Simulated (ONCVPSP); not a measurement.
## Logarithmic derivatives: berkelium (Bk), ONCV

* Element: berkelium
* Generator: ONCVPSP 4.0.1
* Type: optimised norm-conserving Vanderbilt (ONCV)
* Functional: PBE
* Relativity: scalar-relativistic
* Frozen core: [Xe] 4f14 5d10
* Valence charge: 19
* Reference configuration: 5f9 6s2 6p6 7s1.5 (charge +0.5)
* Partial waves: 6s+7s: rc 2.55 bohr, ncon 4, nbas 8, qcut 5.9 1/bohr, 2 projectors; 6p: rc 1.95 bohr, ncon 4, nbas 8, qcut 4.1 1/bohr, 2 projectors, debl 1.4 Ha; d scattering state at 0.13 Ha: rc 2.10 bohr, ncon 3, nbas 7, qcut 4.7 1/bohr, 2 projectors, debl 2.6 Ha; 5f: rc 1.15 bohr, ncon 4, nbas 8, qcut 9.4 1/bohr, 3 projectors, debl 2.1 Ha
* Local potential: polynomial inside 0.90 bohr (lpopt 5, dvloc0 1 Ha)
* Core correction: Teter function, fcfact 2.25, rcfact 1.75

In the d channel the program set the typed energies aside and used 0.050, 2.650 Ha.

The phase is arctan(r·R′/R) of the radial function R(r), unwrapped; energies in Ha, scanned from -4 to 5 Ha. A pole is an energy at which the radial function vanishes at the test radius. The pseudo phase is shifted by a multiple of π to meet the all-electron one at the reference energy, and phase errors are pseudo minus all-electron; the curves can meet again beyond the range given. Levels narrower than the energy grid can be missing from the lists of poles.

```json
{"channel": "s", "radius (bohr)": "2.58", "reference energy (Ha)": "-0.24", "poles, all-electron": "-2.06, 1.95", "poles, pseudo": "-2.06, 1.86, 3.64", "unbroken range about the reference energy with phases within 0.05 rad": "below 2.5", "phase error 1 Ha above the reference energy (rad)": "-0.002"}
{"channel": "p", "radius (bohr)": "1.97", "reference energy (Ha)": "-0.99", "poles, all-electron": "0.14", "poles, pseudo": "0.14", "unbroken range about the reference energy with phases within 0.05 rad": "below 3.1", "phase error 1 Ha above the reference energy (rad)": "-0.000"}
{"channel": "d", "radius (bohr)": "2.13", "reference energy (Ha)": "0.05", "poles, all-electron": "1.71", "poles, pseudo": "1.71", "unbroken range about the reference energy with phases within 0.05 rad": "the whole range", "phase error 1 Ha above the reference energy (rad)": "+0.000"}
{"channel": "f", "radius (bohr)": "1.17", "reference energy (Ha)": "-0.25", "poles, all-electron": "2.83", "poles, pseudo": "2.83", "unbroken range about the reference energy with phases within 0.05 rad": "the whole range", "phase error 1 Ha above the reference energy (rad)": "-0.000"}
```

Note: ghosts flagged at negative energy: s at -444.6 eV, p at -189.2 eV; GHOST(+) flagged for d at 0.94 eV, s at 90.3 eV. A true bound ghost makes a file unfit for plane-wave use.

Phases in the d channel:

```json
{"E (Ha)": "-3.98", "all-electron": "1.362", "pseudo": "1.356"}
{"E (Ha)": "-3.74", "all-electron": "1.351", "pseudo": "1.346"}
{"E (Ha)": "-3.50", "all-electron": "1.339", "pseudo": "1.335"}
{"E (Ha)": "-3.26", "all-electron": "1.327", "pseudo": "1.323"}
{"E (Ha)": "-3.02", "all-electron": "1.312", "pseudo": "1.309"}
{"E (Ha)": "-2.78", "all-electron": "1.295", "pseudo": "1.292"}
{"E (Ha)": "-2.54", "all-electron": "1.275", "pseudo": "1.272"}
{"E (Ha)": "-2.30", "all-electron": "1.250", "pseudo": "1.247"}
{"E (Ha)": "-2.06", "all-electron": "1.219", "pseudo": "1.216"}
{"E (Ha)": "-1.82", "all-electron": "1.180", "pseudo": "1.177"}
{"E (Ha)": "-1.58", "all-electron": "1.127", "pseudo": "1.123"}
{"E (Ha)": "-1.34", "all-electron": "1.052", "pseudo": "1.048"}
{"E (Ha)": "-1.10", "all-electron": "0.940", "pseudo": "0.936"}
{"E (Ha)": "-0.86", "all-electron": "0.757", "pseudo": "0.751"}
{"E (Ha)": "-0.62", "all-electron": "0.436", "pseudo": "0.430"}
{"E (Ha)": "-0.38", "all-electron": "-0.084", "pseudo": "-0.089"}
{"E (Ha)": "-0.14", "all-electron": "-0.631", "pseudo": "-0.633"}
{"E (Ha)": "0.10", "all-electron": "-0.988", "pseudo": "-0.987"}
{"E (Ha)": "0.34", "all-electron": "-1.192", "pseudo": "-1.191"}
{"E (Ha)": "0.58", "all-electron": "-1.316", "pseudo": "-1.316"}
{"E (Ha)": "0.82", "all-electron": "-1.399", "pseudo": "-1.399"}
{"E (Ha)": "1.06", "all-electron": "-1.460", "pseudo": "-1.460"}
{"E (Ha)": "1.30", "all-electron": "-1.507", "pseudo": "-1.507"}
{"E (Ha)": "1.54", "all-electron": "-1.546", "pseudo": "-1.546"}
{"E (Ha)": "1.78", "all-electron": "-1.580", "pseudo": "-1.580"}
{"E (Ha)": "2.02", "all-electron": "-1.612", "pseudo": "-1.612"}
{"E (Ha)": "2.26", "all-electron": "-1.643", "pseudo": "-1.643"}
{"E (Ha)": "2.50", "all-electron": "-1.675", "pseudo": "-1.675"}
{"E (Ha)": "2.74", "all-electron": "-1.710", "pseudo": "-1.710"}
{"E (Ha)": "2.98", "all-electron": "-1.751", "pseudo": "-1.751"}
{"E (Ha)": "3.22", "all-electron": "-1.802", "pseudo": "-1.802"}
{"E (Ha)": "3.46", "all-electron": "-1.871", "pseudo": "-1.871"}
{"E (Ha)": "3.70", "all-electron": "-1.974", "pseudo": "-1.976"}
{"E (Ha)": "3.94", "all-electron": "-2.147", "pseudo": "-2.152"}
{"E (Ha)": "4.18", "all-electron": "-2.481", "pseudo": "-2.498"}
{"E (Ha)": "4.42", "all-electron": "-3.105", "pseudo": "-3.148"}
{"E (Ha)": "4.66", "all-electron": "-3.755", "pseudo": "-3.797"}
{"E (Ha)": "4.90", "all-electron": "-4.112", "pseudo": "-4.141"}
```

Timing: the ONCVPSP run behind this took 11 s of wall time on one thread (processor not recorded).
